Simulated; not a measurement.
Consider the cleavage of the Ga–Al bond: `[OH][Al]([GaH2])[CH2]F` + `CNC` → `C[N](C)[GaH2]` + `[OH][AlH][CH2]F`.

Computed with an electronic-structure code on PBE0-D4/def2-TZVP structures; ΔE is electronic, products minus reactants. CCSD(T)/CBS is the MP2 limit (def2-TZVPP, def2-QZVPP) plus CCSD(T) − MP2 in def2-TZVPP, frozen cores. DFT in def2-TZVPP. B3LYP here is the variant with VWN-RPA as its local correlation; programs differ in this. For Ga outer-core shells are correlated without core-valence functions, which leaves a few kJ/mol of doubt a bond. Scalar relativity is left out up to krypton. Each species was taken in one conformer, which may not be the lowest.

| level | ΔE (kJ/mol) |
| --- | --- |
| r2SCAN-D4 | -33.1 |
| B3LYP-D4 | -31.2 |
| B2PLYP | -34.3 |
| BLYP | -26.3 |

Question: What does CCSD(T)/CBS give? (Best estimate.)

Answer: the program gave: -36.0 kJ/mol. The listed levels differ from it by 2.9, 4.8, 1.7, 9.7 kJ/mol.

Largest T1 diagnostic among the species: 0.015.

The D4 term adds −5.9 kJ/mol with B3LYP and −2.9 kJ/mol with PBE0; it sums over pairs of atoms, weighted by their polarisabilities, and B3LYP, whose exchange is more repulsive, gets the larger term. Leaving LDA and LC-ωPBE aside and taking each functional with its dispersion term where it has one, the values, not all of them listed here, spread over 18.6 kJ/mol, from B97M-V to HSE06-D4. LDA lies −15.9 kJ/mol from PBE without D4.

CCSD(T)/CBS has its own doubt, a few kJ/mol and more with outer-core shells, so smaller differences from it don't rank the levels.

Wall-clock times of runs on species here (8 to 12 atoms): LC-wPBE/def2-TZVPP single point (3 runs), 2.5 to 3.3 s each; r2SCAN-D4/def2-TZVPP single point (4 runs), 2.9 to 7 s each; MP2/def2-QZVPP single point (3 runs), 12 to 28 s each; PBE0-D4/def2-TZVP vibrational analysis (4 runs), 67 s to 3.2 min each. They ran on 2 to 4 threads of Arm Neoverse V1 or Arm Neoverse V2 (where recorded). Some hosts were shared with other jobs. The program was a development build.
